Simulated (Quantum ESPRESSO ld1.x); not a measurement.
Results of a calculation; reference values are marked as such.
Pu73+, 21 electrons, occupied as [Ar] 3d3. Code: ld1.x of Quantum ESPRESSO 7.5. Model: Dirac Kohn-Sham, relativistic LDA (MacDonald-Vosko exchange, VWN5 correlation), spin-unpolarised, spherical densities, point nucleus; open shells fill j = l - 1/2 first.

Radial electron density D(r) = 4 pi r^2 rho(r):

```
   r/bohr * D(r) (the largest magnitude, 170, reaches the edge; | marks zero)
 0.001572 |             *
 0.001951 |                 *
 0.002402 |                      *
 0.002982 |                           *
   0.0037 |                                *
 0.004593 |                                      *
   0.0057 |                                          *
 0.007074 |                                             *
  0.00878 |                                              *
   0.0109 |                                             *
  0.01352 |                                          *
  0.01678 |                                        *
  0.02083 |                                         *
  0.02585 |                                             *
  0.03183 |                                                   *
  0.03951 |                                                      *
  0.04903 |                                                 *
  0.06085 |                                      *
  0.07552 |                             *
  0.09373 |                            *
   0.1163 |                               *
   0.1444 |                           *
   0.1792 |               *
   0.2224 |     *
    0.276 |*
   0.3426 *
   0.4252 *
```

D(r) has 3 maxima, at r = 0.00850, 0.0389, 0.118 bohr, and minima at 0.0179, 0.0858 bohr, inside which lie 2.10, 11.04 electrons.

Timing: the calculation behind this took 0.88 s of wall time on one thread (processor not recorded).
